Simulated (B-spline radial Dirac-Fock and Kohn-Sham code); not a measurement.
Calculated with a B-spline atomic structure program, using relaxed Dirac-Fock hole states (ΔSCF) with Breit and QED corrections and a finite nucleus. Free neutral atoms up to Cf, the lines Kα1, Kβ1, Lα1, Lβ1, Lβ2, Lγ1, Lℓ and Mα1 where both subshells are closed (so no Lα of most 3d metals and no Mα of most lanthanides); Na, Y were not searched.

Question: Am Mα1 is computed at 3444.8 eV. Which of the searched lines of other elements lie within 61 eV and could overlap it in an energy-dispersive spectrum?

Answer: Sn Lα1 at 3444.7 eV (0); I Lℓ at 3482.5 eV (+38); In Lβ1 at 3488.2 eV (+43).
